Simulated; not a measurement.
## Redistribution: C4H9F + CHCl2I → C3H6FI + C2H4Cl2

Species: C4H9F `CC(C)CF`, singlet; CHCl2I (dichloroiodomethane) `ClC(Cl)I`, singlet; C3H6FI `CC(I)CF`, singlet; C2H4Cl2 (1,1-dichloroethane) `CC(Cl)Cl`, singlet. The partners trade CH3 for I; both sit on C, so the bond types are kept.

Shapes, held fixed at every level: PBE0-D4/def2-TZVP. Flexible molecules stand in one conformer, not always the lowest. Programs: an electronic-structure code. Electronic energies: no zero-point or thermal term.

```tsv
level	kind	ΔE (kJ/mol)	less CCSD(T)/def2-TZVPP	core time (sum over the molecules)
HF/def2-TZVPP	Hartree–Fock	-50.6	-8.0	–
PBE0-D4/def2-TZVPP	global hybrid	-40.2	+2.4	32 s
wB97M-V/def2-TZVPP	range-separated hybrid	-40.5	+2.1	1.9 min
wB97X-V/def2-TZVPP	range-separated hybrid	-40.6	+2.0	80 s
B2PLYP/def2-TZVPP	double hybrid	-40.3	+2.3	63 s
CCSD/def2-TZVPP	coupled cluster or CI	-43.3	-0.7	–
CCSD(T)/def2-TZVPP	coupled cluster or CI	-42.6	0.0	18 min
```

The highest level, CCSD(T)/def2-TZVPP, gives ΔE = -42.6 kJ/mol; the levels span -50.6 to -40.2. The column of differences is taken from that level and isn't an error. No measured value is set beside it here. For atoms past krypton def2 sets carry core potentials with scalar relativity. Outer-core shells of I are correlated, in sets that cover them unevenly. Core time is wall time times threads, on shared x86 and Arm servers, and rough.

Run times: 23 timed runs behind this (inputs of 5 to 14 atoms) took 2.8 s to 5.7 min of wall time each (median 9 s), on 2 to 4 threads of Arm Neoverse V1 or Arm Neoverse V2 (where recorded). Of these: PBE0-D4/def2-TZVPP single point (4 runs), 2.8 to 3.3 s each; CCSD(T)/def2-TZVPP single point (4 runs), 27 s to 5.7 min each. This isn't a like-for-like benchmark. Some hosts were shared, so the times are rough. The program was a development build.
